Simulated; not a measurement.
Sg IV, 103 electrons, occupied as [Rn] 5f14 6d3 (the NIST ground configuration). Calculated with a radial shooting solver on a logarithmic mesh with Libxc functionals: scalar-relativistic Kohn-Sham, PBE, spin-polarised, spherical densities, finite nucleus; open shells are filled with parallel spins first (spin-orbit coupling, left out, can overturn this in heavy ions); Fermi nuclear charge, rms radius 5.97 fm (estimated from 0.836 A^(1/3) + 0.57 fm).

Normalised radial functions P(r) = r R(r), r in bohr:

| r | 7s up |
|---|---|
| 0.001913 | 0.0613 |
| 0.002227 | 0.0642 |
| 0.002592 | 0.0665 |
| 0.003042 | 0.0682 |
| 0.003542 | 0.0687 |
| 0.004123 | 0.0678 |
| 0.004838 | 0.0650 |
| 0.005632 | 0.0603 |
| 0.006557 | 0.0530 |
| 0.007634 | 0.0429 |
| 0.008958 | 0.0291 |
| 0.01043 | 0.0127 |
| 0.01214 | -0.0064 |
| 0.01425 | -0.0287 |
| 0.01659 | -0.0507 |
| 0.01931 | -0.0713 |
| 0.02266 | -0.0888 |
| 0.02638 | -0.0979 |
| 0.03071 | -0.0963 |
| 0.03575 | -0.0811 |
| 0.04195 | -0.0492 |
| 0.04884 | -0.0053 |
| 0.05686 | 0.0463 |
| 0.06672 | 0.0981 |
| 0.07768 | 0.1310 |
| 0.09043 | 0.1345 |
| 0.1061 | 0.0966 |
| 0.1235 | 0.0234 |
| 0.1438 | -0.0693 |
| 0.1674 | -0.1512 |
| 0.1965 | -0.1874 |
| 0.2287 | -0.1487 |
| 0.2663 | -0.0400 |
| 0.3125 | 0.1113 |
| 0.3638 | 0.2281 |
| 0.4235 | 0.2586 |
| 0.497 | 0.1670 |
| 0.5786 | -0.0146 |
| 0.6735 | -0.2201 |
| 0.7841 | -0.3670 |
| 0.9202 | -0.3909 |
| 1.071 | -0.2707 |
| 1.247 | -0.0395 |
| 1.463 | 0.2579 |
| 1.704 | 0.5183 |
| 1.983 | 0.6963 |
| 2.328 | 0.7580 |
| 2.71 | 0.6993 |
| 3.154 | 0.5608 |
| 3.672 | 0.3918 |
| 4.309 | 0.2283 |
| 5.017 | 0.1146 |
| 5.84 | 0.0473 |
| 6.854 | 0.0147 |
| 7.979 | 0.0038 |

7s up (empty): eigenvalue -30.615 eV, 6 radial nodes at r = 0.0116, 0.0496, 0.129, 0.278, 0.572, 1.27 bohr, <r> = 2.54 bohr, 90 % of the charge inside 3.59 bohr.

Timing: the calculation behind this took 0.34 s of wall time on one thread (processor not recorded).
